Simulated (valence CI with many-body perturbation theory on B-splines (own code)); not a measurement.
**Which ion has this spectrum?**

A relativistic CI+MBPT calculation for an atom or ion with 31 electrons gives these levels (eV):

| J | Parity | E | g |
| --- | --- | --- | --- |
| 1/2 | odd | 0.0 | 0.64 |
| 1/2 | even | 222.4 | 2.00 |
| 3/2 | odd | 1330.5 | 1.32 |
| 3/2 | even | 1523.9 | 1.60 |
| 5/2 | even | 1541.4 | 1.32 |
| 3/2 | even | 1561.8 | 1.02 |
| 1/2 | even | 1564.9 | 1.31 |
| 3/2 | even | 1663.7 | 0.79 |
| 3/2 | odd | 1784.1 | 1.30 |
| 3/2 | odd | 1840.3 | 0.51 |
| 5/2 | odd | 1858.1 | 1.00 |
| 1/2 | odd | 1882.9 | 0.43 |
| 5/2 | even | 1884.1 | 1.19 |
| 3/2 | odd | 1888.1 | 1.22 |

The energies are calculated, and their last digits are not significant.

Problem. Which is it?
A. Ts86+
B. Lv85+
C. Mc84+
D. Og87+

Solution. D. Og87+, ground level (4s^2 4p1/2) J=1/2.

Timing: the run behind this took 52 s of wall time on one thread of Intel Xeon Platinum 8488C (Sapphire Rapids). The host was shared, so the time is rough.
